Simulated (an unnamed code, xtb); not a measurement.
One start, two levels: Si(Me)2Cl2 (intended: SMILES C[Si](C)(Cl)Cl), torsions set: C1-Si2-C3-H9 = 60 deg, H6-C1-Si2-C3 = -60 deg.

```xyz
11

C      1.1077     0.8502    -0.8348
Si     0.0974     0.1943     0.6368
C     -1.2172    -1.0729     0.1065
Cl     1.3574    -0.6802     1.9726
Cl    -0.8231     1.7578     1.5551
H      1.6297     0.0458    -1.3445
H      0.4671     1.3386    -1.5650
H      1.8482     1.5754    -0.5127
H     -0.7627    -1.9344    -0.3761
H     -1.7828    -1.4359     0.9592
H     -1.9217    -0.6385    -0.5969
```
Charge 0, spin multiplicity 1.

With GFN2-xTB (xtb) the first stationary point (minimum) lies 0.01 kcal/mol below the start; the intended bonds are there; point group C2v.

Question: What does PBE0/def2-TZVP, restricted (unnamed code) give from the same start?

Answer: The same connectivity: the first stationary point (minimum) lies 1.57 kcal/mol below the start; the intended bonds are there; point group C2v.
Bond lengths (Å): C1–Si2 1.852, C1–H6 1.093, C1–H7 1.093, C1–H8 1.091, Si2–C3 1.852, Si2–Cl4 2.059, Si2–Cl5 2.059, C3–H9 1.093, C3–H10 1.091, C3–H11 1.093; angles (°): Si2–C1–H6 110.3, Si2–C1–H7 110.3, Si2–C1–H8 110.5, H6–C1–H7 108.7, H6–C1–H8 108.5, H7–C1–H8 108.5, C1–Si2–C3 114.5, C1–Si2–Cl4 108.6, C1–Si2–Cl5 108.6, C3–Si2–Cl4 108.6, C3–Si2–Cl5 108.6, Cl4–Si2–Cl5 107.7, Si2–C3–H9 110.3, Si2–C3–H10 110.5 (the first ones only).  Bonds are judged by distance (1.2 times the sum of covalent radii, 1.32 for bridging hydrogen, 1.5 where pieces are held stiffly; atoms across a flat four-ring of two O, N, S or halogen bridges, and doubly bridged s-block atoms, are not joined).
